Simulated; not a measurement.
Reactions of C2H6BBrO, SMILES `CCB(O)Br`.

Program: an electronic-structure code. Geometries: PBE0-D4/def2-TZVP. ΔE: electronic, gas phase. CBS: MP2 limit from def2 TZ/QZ plus the TZ coupled-cluster correction, frozen cores. This one scheme is used for every species. Functionals use def2-TZVPP. B3LYP here is the variant with VWN-RPA as its local correlation; programs differ in this. Triplets are unrestricted, without spin–orbit coupling. For Br outer-core shells are correlated without core-valence functions, which leaves a few kJ/mol of doubt a bond. Scalar relativity is left out up to krypton. One conformer a species, not always the lowest.

| reaction | ωB97M-V (eV) | PBE-D4 (eV) | B3LYP-D4 (eV) | CCSD(T)/CBS(def2) (eV) |
| --- | --- | --- | --- | --- |
| `CCB(O)Br` + dimethylamine → `CN(C)B(O)Br` + ethane | -1.27 | -1.25 | -1.31 | -1.28 |
| `CCB(O)Br` + H₂S → `CCB(S)Br` + H₂O | 0.60 | 0.47 | 0.58 | 0.50 |
| `CCB(O)Br` + H₂ → `CB(O)Br` + CH₄ | -0.92 | -0.90 | -0.94 | -0.89 |
| `CCB(O)Br` + CH₃OH → `COB(O)Br` + ethane | -1.38 | -1.33 | -1.42 | -1.34 |
| `CCB(O)Br` + NH₃ → `CCB(N)O` + HBr | -0.21 | -0.17 | -0.24 | -0.16 |
| `CCB(O)Br` + H₂O → `OB(O)Br` + ethane | -1.33 | -1.28 | -1.36 | -1.25 |
| `CCB(O)Br` → `[CH2]` (triplet) + `CB(O)Br` | 4.34 | 4.36 | 4.22 | 4.33 |
| `CCB(O)Br` + CH₃OH → `CCB(O)OC` + HBr | -0.58 | -0.51 | -0.60 | -0.53 |
| `CCB(O)Br` + H–F → `OB(F)Br` + ethane | -1.45 | -1.39 | -1.49 | -1.35 |
| `CCB(O)Br` + `OCO[SiH3]` → `CC(O)O[SiH3]` + `CB(O)Br` | -0.46 | -0.44 | -0.44 | -0.44 |

Largest T1 diagnostic: 0.011, for `OCO[SiH3]`.

Wall-clock times of runs on species here (2 to 15 atoms): PBE0-D4/def2-TZVPP single point (22 runs), 0.05 to 4.5 s each on 2 to 4 threads, plus one NVIDIA H100 GPU for 2 of the runs; PBE0-D4/def2-TZVP vibrational analysis (19 runs), 0.15 s to 3.9 min each on 2 to 4 threads. They ran on various AMD EPYC and Arm Neoverse processors (where recorded). Some hosts and some GPUs were shared, and the program was a development build.
